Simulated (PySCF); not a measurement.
Someone meant to run DF-MP2/cc-pVDZ run with PySCF on fluoroethane (C₂H₅F), singlet, geometry from GFN2-xTB.

Here is a job for PySCF.
```python
from pyscf import gto, scf, mp

mol = gto.Mole()
mol.atom = '''
    C     1.183258   -0.137961    0.246484
    C    -0.310337   -0.401227    0.219799
    F    -0.954788    0.576746   -0.501552
    H     1.678522   -0.916968    0.818683
    H     1.580896   -0.131135   -0.765330
    H     1.385890    0.826004    0.706529
    H    -0.743833   -0.381014    1.225134
    H    -0.545911   -1.352469   -0.268740
'''
mol.basis = 'cc-pvdz'
mol.charge = 0
mol.spin = 0
mol.verbose = 4
mol.build()

mf = scf.RHF(mol)
mf = mf.density_fit(auxbasis='def2-universal-jkfit')
mf.kernel()

pt = mp.MP2(mf, frozen=3)
pt.kernel()
print('E(MP2) = %.10f' % pt.e_corr)
```

It wrote (shortened):

```
PySCF version 2.14.0

[INPUT] verbose = 4
[INPUT] num. atoms = 8
[INPUT] num. electrons = 26
[INPUT] charge = 0
[INPUT] spin (= nelec alpha-beta = 2S) = 0
[INPUT] symmetry False subgroup None
[INPUT] Mole.unit = angstrom
[INPUT] Symbol           X                Y                Z      unit          X                Y                Z       unit  Magmom
[INPUT]  1 C      1.183258000000  -0.137961000000   0.246484000000 AA    2.236033554701  -0.260708505871   0.465787254087 Bohr   0.0
[INPUT]  2 C     -0.310337000000  -0.401227000000   0.219799000000 AA   -0.586451936319  -0.758209143781   0.415359912453 Bohr   0.0
[INPUT]  3 F     -0.954788000000   0.576746000000  -0.501552000000 AA   -1.804287827021   1.089891983438  -0.947795917228 Bohr   0.0
[INPUT]  4 H      1.678522000000  -0.916968000000   0.818683000000 AA    3.171946874057  -1.732818384990   1.547086652837 Bohr   0.0
[INPUT]  5 H      1.580896000000  -0.131135000000  -0.765330000000 AA    2.987460471420  -0.247809235345  -1.446264094913 Bohr   0.0
[INPUT]  6 H      1.385890000000   0.826004000000   0.706529000000 AA    2.618952538773   1.560921337795   1.335146309063 Bohr   0.0
[INPUT]  7 H     -0.743833000000  -0.381014000000   1.225134000000 AA   -1.405640652414  -0.720012109625   2.315167725893 Bohr   0.0
[INPUT]  8 H     -0.545911000000  -1.352469000000  -0.268740000000 AA   -1.031622278387  -2.555796001964  -0.507844998716 Bohr   0.0

nuclear repulsion = 79.5049500361272
number of shells = 30
number of NR pGTOs = 113
number of NR cGTOs = 67
basis = cc-pvdz
ecp = {}

******** <class 'pyscf.df.df_jk.DFRHF'> ********
method = DFRHF
initial guess = minao
damping factor = 0
level_shift factor = 0
DIIS = <class 'pyscf.scf.diis.CDIIS'>
diis_start_cycle = 1
diis_space = 8
diis_damp = 0
SCF conv_tol = 1e-09
SCF conv_tol_grad = None
SCF max_cycles = 50
direct_scf = False
Set gradient conv threshold to 3.16228e-05
Initial guess from minao.
******** <class 'pyscf.df.df.DF'> ********
auxbasis = def2-universal-jkfit
init E= -178.304344665612
  HOMO = -0.362930299387686  LUMO = 0.138325563237728  gap/eV = 13.63987
cycle= 1 E= -178.027958741751  delta_E= 0.276  |g|= 0.515  |ddm|= 2.23
  HOMO = -0.488057666884693  LUMO = 0.164481158953493  gap/eV = 17.75649
cycle= 2 E= -178.074987068709  delta_E= -0.047  |g|= 0.29  |ddm|= 0.475
  HOMO = -0.493446307589856  LUMO = 0.181639290770887  gap/eV = 18.37001
cycle= 3 E= -178.089129886765  delta_E= -0.0141  |g|= 0.0416  |ddm|= 0.175
  HOMO = -0.489461426666919  LUMO = 0.185228705097972  gap/eV = 18.35925
cycle= 4 E= -178.089697040523  delta_E= -0.000567  |g|= 0.00916  |ddm|= 0.0405
  HOMO = -0.491735939354382  LUMO = 0.184936006167212  gap/eV = 18.41318
cycle= 5 E= -178.089723545033  delta_E= -2.65e-05  |g|= 0.0023  |ddm|= 0.0118
  HOMO = -0.491495593135645  LUMO = 0.184987507430738  gap/eV = 18.40804
cycle= 6 E= -178.089726062545  delta_E= -2.52e-06  |g|= 0.00066  |ddm|= 0.00369
  HOMO = -0.491562374552122  LUMO = 0.184992291568838  gap/eV = 18.40999
cycle= 7 E= -178.08972628794  delta_E= -2.25e-07  |g|= 0.000133  |ddm|= 0.00131
  HOMO = -0.491554631274873  LUMO = 0.184996611541757  gap/eV = 18.40990
cycle= 8 E= -178.089726298081  delta_E= -1.01e-08  |g|= 1.63e-05  |ddm|= 0.00025
  HOMO = -0.491553751605215  LUMO = 0.184996825096872  gap/eV = 18.40988
cycle= 9 E= -178.089726298232  delta_E= -1.51e-10  |g|= 3.38e-06  |ddm|= 3.49e-05
  HOMO = -0.491553897322858  LUMO = 0.184996819696656  gap/eV = 18.40988
Extra cycle  E= -178.089726298239  delta_E= -7.45e-12  |g|= 1.24e-06  |ddm|= 6.51e-06
converged SCF energy = -178.089726298239

******** <class 'pyscf.mp.dfmp2.DFRMP2'> ********
nocc = 10, nmo = 64
frozen orbitals 3
E(DFRMP2) = -178.564301823535  E_corr = -0.474575525295153
E(SCS-DFRMP2) = -178.561107635179  E_corr = -0.471381336939817
E_corr(same-spin) = -0.113203030862731
E_corr(oppo-spin) = -0.361372494432423
E(MP2) = -0.4745755253
```

Question: Diagnose this run.

Answer: pt.e_corr was printed as the total energy. The run ends without an error and prints the correlation energy, -0.47458 Eh, under the name of the total, which is -178.56430 Eh. Mend: pt.e_tot.
```diff
 pt.kernel()
-print('E(MP2) = %.10f' % pt.e_corr)
+print('E(MP2) = %.10f' % pt.e_tot)
```
